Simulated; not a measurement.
Reaction (ligand exchange at the Al–C bond): `[CH3][Al]([CH3])[CH2]F` + `OB(O)O` → `[CH3][Al]([CH3])[O]B(O)O` + `CF`

Program: an electronic-structure code. Geometries: PBE0-D4/def2-TZVP. ΔE: electronic, gas phase. CCSD(T)/CBS adds triple-zeta CCSD(T) − MP2 to the extrapolated MP2 energy (def2 sets, frozen cores). This one scheme is used for every species. DFT in def2-TZVPP. B3LYP here is the variant with VWN-RPA as its local correlation; programs differ in this. Each species was taken in one conformer, which may not be the lowest.

`[CH3][Al]([CH3])[CH2]F`:

Cartesian coordinates in Å:
```
C 1.043 1.443 -0.835
Al 0.020 0.026 0.028
C -0.236 -0.054 1.965
C -0.817 -1.402 -1.074
F -0.573 -1.221 -2.443
H 2.078 1.457 -0.477
H 1.065 1.329 -1.921
H 0.626 2.429 -0.606
H -0.751 -0.959 2.299
H 0.722 -0.002 2.494
H -0.823 0.803 2.313
H -1.907 -1.446 -0.938
H -0.449 -2.402 -0.805
```

`OB(O)O`:

```xyz
7

O    -0.860   -0.050    1.060
B     0.000    0.000    0.000
O     0.350    1.206   -0.539
O     0.511   -1.155   -0.521
H    -1.149    0.823    1.334
H     0.957    1.111   -1.276
H     0.192   -1.933   -0.059
```

`[CH3][Al]([CH3])[O]B(O)O`:

```xyz
15

C     0.540    0.403    2.038
Al    0.347    0.685    0.124
C     1.232    2.055   -0.935
O    -0.766   -0.298   -0.728
B    -1.141   -1.595   -0.755
O    -2.305   -2.010   -1.357
O    -0.341   -2.549   -0.176
H     1.454    0.847    2.441
H    -0.302    0.847    2.582
H     0.541   -0.665    2.272
H     1.776    2.778   -0.323
H     0.513    2.603   -1.551
H     1.950    1.602   -1.627
H    -2.784   -1.272   -1.738
H    -0.712   -3.429   -0.267
```

`CF`:

```xyz
5

C     0.018   -0.022   -0.054
F    -0.380    0.470    1.168
H     0.848    0.581   -0.428
H    -0.822    0.031   -0.751
H     0.336   -1.060    0.065
```

(1) Is it downhill or uphill in electronic energy at CCSD(T)/CBS, and by how much? (Estimate.)

(2) What do these levels give: PBE-D4, PBE0-D4, B3LYP-D4, PBE, B3LYP, SCS-MP2/def2-TZVPP, CCSD/def2-TZVPP, CCSD(T)/def2-TZVPP, MP2/def2-QZVPP, SCS-MP2/def2-QZVPP, MP2/CBS(def2), CCSD/CBS(def2)? (Best estimate.)

Largest T1 diagnostic among the species: 0.012.

Results:

(1) Computed: Downhill: ΔE = -1.81 eV.

(2) The calculation gave: PBE-D4 -1.65, PBE0-D4 -1.71, B3LYP-D4 -1.81, PBE -1.63, B3LYP -1.78, SCS-MP2/def2-TZVPP -1.88, CCSD/def2-TZVPP -1.85, CCSD(T)/def2-TZVPP -1.83, MP2/def2-QZVPP -1.86, SCS-MP2/def2-QZVPP -1.87, MP2/CBS(def2) -1.85, CCSD/CBS(def2) -1.82 eV.

In def2-TZVPP, CCSD(T) changes the Hartree–Fock value by +0.12 eV (the triples alone add +0.01 eV) and MP2 changes it by +0.08 eV. From PBE to PBE0 (25 % exact exchange), in def2-TZVPP and without D4, ΔE moves by −0.06 eV.

Wall times of runs on species here (5 to 15 atoms): PBE-D4/def2-TZVPP single point (4 runs), 0.7 to 2.3 s each on 2 to 4 threads, plus one NVIDIA H100 GPU for one of the runs; B3LYP-D4/def2-TZVPP single point (4 runs), 0.8 to 4.2 s each on 2 to 4 threads, plus one NVIDIA H100 GPU for one of the runs; CCSD(T)/def2-QZVPP single point (2 runs), 11 to 16 s each on 2 threads, plus one NVIDIA H100 GPU for one of the runs; PBE0-D4/def2-TZVP vibrational analysis (2 runs), 7.5 s to 2.6 min each on 2 to 4 threads. They ran on AMD EPYC 7R13 or Arm Neoverse V2 (where recorded). Some hosts and some GPUs were shared with other jobs. The program was a development build.
